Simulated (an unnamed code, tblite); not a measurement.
Isomers of Sr6Te6 (singlet), found by a short tight-binding search and relaxed with PBE0-D4/def2-SVP in the unnamed code.

In the def2 sets Sr, Te take a core potential; there is no spin–orbit coupling. The xTB rows come from tblite. Correlated methods freeze 24 core orbitals; core or outer-core shells of Sr, Te are correlated, in sets that lack core-valence functions.

Other spin states weren't relaxed.

A:

```xyz
12

Sr    4.034   -0.658    3.546
Sr   -4.795   -2.775    0.704
Sr    0.694    3.426   -4.278
Sr   -3.916    0.487   -3.721
Sr   -0.696   -3.513    4.213
Sr    4.683    3.040   -0.437
Te   -2.008    2.363   -5.136
Te   -3.568   -3.768    3.289
Te   -5.427   -1.429   -1.930
Te    3.309    4.104   -2.913
Te    2.246   -2.888    4.541
Te    5.444    1.611    2.122
```

B:

Cartesian coordinates in Å:
```
Sr 2.826 1.075 -4.247
Sr 1.477 -4.482 3.167
Sr -1.573 4.362 -3.272
Sr -4.449 3.358 1.263
Sr 4.475 -3.326 -1.214
Sr -2.758 -0.991 4.301
Te 0.838 3.299 -4.756
Te -0.847 -3.301 4.701
Te 3.692 -5.018 1.173
Te -3.806 4.857 -1.288
Te -4.454 1.408 3.575
Te 4.579 -1.241 -3.402
```

C:

```xyz
12

Sr   -2.2822   -4.9942   -1.0203
Sr   -4.3615   -1.3528    2.7326
Sr   -2.1872    3.5991    3.8370
Sr    2.3622    4.9457    1.0510
Sr    4.3479    1.4010   -2.7262
Sr    2.1169   -3.6050   -3.8793
Te    4.0032   -1.2556   -4.1288
Te    0.1440    5.3687    3.0665
Te   -4.0590   -3.9289    1.1806
Te   -0.1390   -5.4704   -3.1056
Te    4.2670    3.9304   -1.0686
Te   -4.2123    1.3620    4.0612
```

**Question.** Estimate their order by electronic energy at PBE0-D4/def2-TZVP, counted from the lowest.

**Answer.** A (0.0) < B (0.1) < C (0.1), in kJ/mol. Gaps under about 2 kJ/mol are ties within the noise of geometry and basis.

**Question.** Do the other levels pick the same lowest one?

**Answer.** Not GFN1-xTB, r2SCAN-D4/def2-TZVP. Energies above each level's lowest (kJ/mol):

| level | A | B | C |
| --- | --- | --- | --- |
| GFN1-xTB | 1.9 | 0.0 | 0.1 |
| GFN2-xTB | 0.0 | 3.8 | 3.2 |
| HF/def2-SVP | 0.0 | 0.0 | 0.3 |
| PBE-D4/def2-SVP | 0.0 | 0.3 | 0.3 |
| PBE-D4/def2-TZVP | 0.0 | 0.1 | 0.2 |
| r2SCAN-D4/def2-TZVP | 0.2 | 0.0 | 0.1 |
| PBE0-D4/def2-SVP | 0.0 | 0.3 | 0.2 |
| PBE0-D4/def2-TZVP | 0.0 | 0.1 | 0.1 |
| MP2/def2-SVP | 0.0 | 0.5 | 0.6 |
Point groups (tolerance 0.1 Å): A not assigned, B not assigned, C not assigned. A and B have the same bonds, so they are conformers or stereoisomers. A and C have the same bonds, so they are conformers or stereoisomers. B and C have the same bonds, so they are conformers or stereoisomers. Lower isomers may exist.

Wall-clock times with 12 atoms in the input: PBE-D4/def2-SVP single point in the unnamed code (3 runs), 6 to 8.5 s each on 6 threads; MP2/def2-SVP single point in the unnamed code (3 runs), 16 to 21 s each on 6 threads; PBE-D4/def2-TZVP single point in the unnamed code (3 runs), 14 to 21 s each on 6 threads; PBE0-D4/def2-SVP single point in the unnamed code (3 runs), 16 to 25 s each on 6 threads; r2SCAN-D4/def2-TZVP single point in the unnamed code (3 runs), 19 to 27 s each on 6 threads; PBE0-D4/def2-TZVP single point in the unnamed code (3 runs), 29 to 47 s each on 6 threads. They ran on Intel Xeon at 2.7 GHz. The hosts were shared, and the unnamed code was a development build.
